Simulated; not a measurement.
Minus the highest occupied eigenvalue as an estimate of the ionisation energy, Cm80+ to Cm95+. The LB94 potential has the -1/r tail that LDA and GGA lack but no energy functional. Calculated with a radial shooting solver on a logarithmic mesh with Libxc functionals: scalar-relativistic Kohn-Sham, LB94 model potential, spin-polarised, spherical densities, finite nucleus; open shells are filled with parallel spins first (spin-orbit coupling, left out, can overturn this in heavy ions); Fermi nuclear charge, rms radius 5.8153 fm.

| species | configuration | HOMO | -e(HOMO) (eV) | <r> (bohr) | IE, NIST (eV) | kind |
|---|---|---|---|---|---|---|
| Cm80+ | [Ne] 3s2 3p4 | 3p down | 11428.1 | 0.133 | 11100 | theory |
| Cm81+ | [Ne] 3s2 3p3 | 3p up | 11627.6 | 0.133 | 11270 | theory |
| Cm82+ | [Ne] 3s2 3p2 | 3p up | 11803.3 | 0.132 | 12740 | theory |
| Cm83+ | [Ne] 3s2 3p1 | 3p up | 11979.5 | 0.131 | 12950 | theory |
| Cm84+ | [Ne] 3s2 | 3s | 13429.2 | 0.129 | 13350 | theory |
| Cm85+ | [Ne] 3s1 | 3s up | 13618.3 | 0.129 | 13550 | theory |
| Cm86+ | [Ne] | 2p | 28917 | 0.0498 | 27740 | theory |
| Cm87+ | [He] 2s2 2p5 | 2p down | 29379 | 0.0495 | 28180 | theory |
| Cm88+ | [He] 2s2 2p4 | 2p down | 29839 | 0.0493 | 28700 | theory |
| Cm89+ | [He] 2s2 2p3 | 2p up | 30407 | 0.0490 | 29100 | theory |
| Cm90+ | [He] 2s2 2p2 | 2p up | 30881 | 0.0488 | 34600 | theory |
| Cm91+ | [He] 2s2 2p1 | 2p up | 31351 | 0.0485 | 35200 | theory |
| Cm92+ | [He] 2s2 | 2s | 36119 | 0.0519 | 36000 | theory |
| Cm93+ | [He] 2s1 | 2s up | 36598 | 0.0518 | 36493 | theory |
| Cm94+ | [He] | 1s | 143789 | 0.0127 | 143311 | theory |
| Cm95+ | 1s1 | 1s up | 145846 | 0.0127 | 145740 | theory |

Reference values: NIST Atomic Spectra Database (exp. = measured, semi-emp. = semi-empirical, theory = theoretical value adopted there). Open shells are spherical and high-spin; term and fine-structure splittings are not resolved. Spin-orbit splitting is averaged out at the scalar-relativistic level.

Timing: 16 timed runs behind this took 0.02 to 0.12 s of wall time each (median 0.07 s), on one thread (processor not recorded).
